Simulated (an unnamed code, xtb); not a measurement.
PBE against CCSD(T) for BH3N, multiplicity 2. Each level is taken at its own relaxed geometries (xtb for GFN1-xTB, GFN2-xTB; the unnamed code for the rest; where no basis is named, def2-TZVP; correlated levels with the program's default frozen cores; DFT functionals carry a dispersion term only where D3 is named).

The structure compared is the lowest at CCSD(T) among those that both levels reach and that pass the checks made (modes over 15 cm⁻¹, clear bonding, no singlet with degenerate open orbitals and, where defined, T1 under 0.022 for singlets or 0.03 for open shells and <S²> within 0.1 of the pure value). Its geometry at CCSD(T):

```xyz
5

B     -0.4891     0.0548     0.0667
N      0.7968    -0.2877    -0.1197
H     -1.3482    -0.7814     0.1284
H     -0.7487     1.2305     0.1702
H      1.7893    -0.2163    -0.2457
```
Charge 0, spin multiplicity 2.

| quantity | GFN1-xTB | GFN2-xTB | PBE | MP2/6-31G* | MP2 | CCSD(T) | PBE − CCSD(T) |
|---|---|---|---|---|---|---|---|
| mean B–H bond (Å) | 1.197 | 1.183 | 1.218 | 1.199 | 1.197 | 1.205 | +0.014 |
| mean N–B bond (Å) | 1.313 | 1.305 | 1.327 | 1.351 | 1.347 | 1.344 | -0.017 |
| mean N–H bond (Å) | 0.995 | 0.995 | 1.007 | 1.004 | 1.001 | 1.003 | +0.004 |
| highest mode (cm⁻¹) | 3658 | 3620 | 3677 | 3806 | 3764 | 3727 | -50 |
| harmonic zero-point energy (kcal/mol) | 18.85 | 19.29 | 18.61 | 19.90 | 19.66 | 19.30 | -0.69 |

The ab initio and DFT runs are unrestricted. Only some starts were tried; other isomers or loose complexes may lie lower. Modes are matched by rank, not by symmetry. 

CCSD(T) is a level with limits of its own, so these are differences from it and not errors. Differences are taken before rounding.
Like structures have the same bonds, angles within 12° and torsions within 30°; open shells and d-metal species must also agree within 0.045 Å and 12 % in the top mode, and such a diatomic may not be both longer by over 0.015 Å and stiffer by over 3 % at one level, to screen out the grossest mismatches of electronic state.
GFN1-xTB, GFN2-xTB: This xTB method has no spin polarisation; the multiplicity only sets the occupations.
Bonds are judged by distance (1.2 times the sum of covalent radii, 1.32 for bridging hydrogen, 1.5 where pieces are held stiffly; atoms across a flat four-ring of two O, N, S or halogen bridges, and doubly bridged s-block atoms, are not joined).
